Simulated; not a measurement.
CH$_{8}$AlGeN (`[CH3][AlH][GeH2][NH2]`), relaxed with RKS PBE0-D4/def2-TZVP from a PBE-D4/def2-SVP geometry. The force threshold is 0.005 eV/Å; the program also tests the step.

The species carries charge 0 and has multiplicity 1.

Start:

```xyz
12

C    -1.943   -0.931   -0.436
Al   -0.417   -0.037   -1.310
Ge    1.684    0.189    0.025
N     1.307    1.010    1.691
H    -2.149   -0.489    0.565
H    -1.717   -2.005   -0.252
H    -2.880   -0.879   -1.028
H    -0.598    0.639   -2.760
H     2.784    1.099   -0.600
H     2.369   -1.166    0.389
H     0.500    0.570    2.155
H     1.059    2.000    1.563
```

```json
{"step": "1", "energy (eV)": "-65760.7459", "largest force (eV/Å)": "0.607", "largest move (Å)": "0.000"}
{"step": "2", "energy (eV)": "-65760.7803", "largest force (eV/Å)": "0.253", "largest move (Å)": "0.038"}
{"step": "3", "energy (eV)": "-65760.7861", "largest force (eV/Å)": "0.052", "largest move (Å)": "0.046"}
{"step": "4 (rejected)", "energy (eV)": "-65760.7858", "largest force (eV/Å)": "0.109", "largest move (Å)": "0.073"}
{"step": "5", "energy (eV)": "-65760.7875", "largest force (eV/Å)": "0.019", "largest move (Å)": "0.035"}
{"step": "6", "energy (eV)": "-65760.7885", "largest force (eV/Å)": "0.051", "largest move (Å)": "0.098"}
{"step": "7", "energy (eV)": "-65760.7893", "largest force (eV/Å)": "0.042", "largest move (Å)": "0.037"}
{"step": "8", "energy (eV)": "-65760.7900", "largest force (eV/Å)": "0.021", "largest move (Å)": "0.017"}
{"step": "9", "energy (eV)": "-65760.7914", "largest force (eV/Å)": "0.067", "largest move (Å)": "0.081"}
{"step": "10", "energy (eV)": "-65760.7920", "largest force (eV/Å)": "0.188", "largest move (Å)": "0.139"}
{"step": "11", "energy (eV)": "-65760.7934", "largest force (eV/Å)": "0.114", "largest move (Å)": "0.012"}
{"step": "13", "energy (eV)": "-65760.7980", "largest force (eV/Å)": "0.129", "largest move (Å)": "0.196"}
{"step": "15", "energy (eV)": "-65760.8006", "largest force (eV/Å)": "0.064", "largest move (Å)": "0.087"}
{"step": "17", "energy (eV)": "-65760.8031", "largest force (eV/Å)": "0.102", "largest move (Å)": "0.147"}
{"step": "19", "energy (eV)": "-65760.8051", "largest force (eV/Å)": "0.069", "largest move (Å)": "0.026"}
{"step": "21", "energy (eV)": "-65760.8070", "largest force (eV/Å)": "0.047", "largest move (Å)": "0.054"}
{"step": "23", "energy (eV)": "-65760.8084", "largest force (eV/Å)": "0.048", "largest move (Å)": "0.028"}
{"step": "25 (rejected)", "energy (eV)": "-65760.8091", "largest force (eV/Å)": "0.086", "largest move (Å)": "0.132"}
{"step": "27", "energy (eV)": "-65760.8092", "largest force (eV/Å)": "0.027", "largest move (Å)": "0.031"}
{"step": "29", "energy (eV)": "-65760.8097", "largest force (eV/Å)": "0.020", "largest move (Å)": "0.008"}
{"step": "31", "energy (eV)": "-65760.8098", "largest force (eV/Å)": "0.011", "largest move (Å)": "0.028"}
{"step": "33", "energy (eV)": "-65760.8099", "largest force (eV/Å)": "0.015", "largest move (Å)": "0.006"}
{"step": "35", "energy (eV)": "-65760.8099", "largest force (eV/Å)": "0.008", "largest move (Å)": "0.014"}
{"step": "37", "energy (eV)": "-65760.8099", "largest force (eV/Å)": "0.004", "largest move (Å)": "0.010"}
{"step": "38", "energy (eV)": "-65760.8099", "largest force (eV/Å)": "0.003", "largest move (Å)": "0.006"}
```

End:

```xyz
12

C    -2.045   -0.649   -0.435
Al   -0.302   -0.444   -1.295
Ge    1.656    0.431   -0.009
N     1.343    0.839    1.785
H    -2.055   -0.331    0.610
H    -2.369   -1.695   -0.473
H    -2.808   -0.074   -0.972
H    -0.144   -0.845   -2.830
H     2.210    1.742   -0.617
H     2.833   -0.573    0.015
H     1.036    0.036    2.319
H     0.645    1.562    1.903
```

Hardware: 4 threads of an Arm Neoverse V2 on a shared host. Wall time 2.4 min, peak host memory 0.57 GiB.
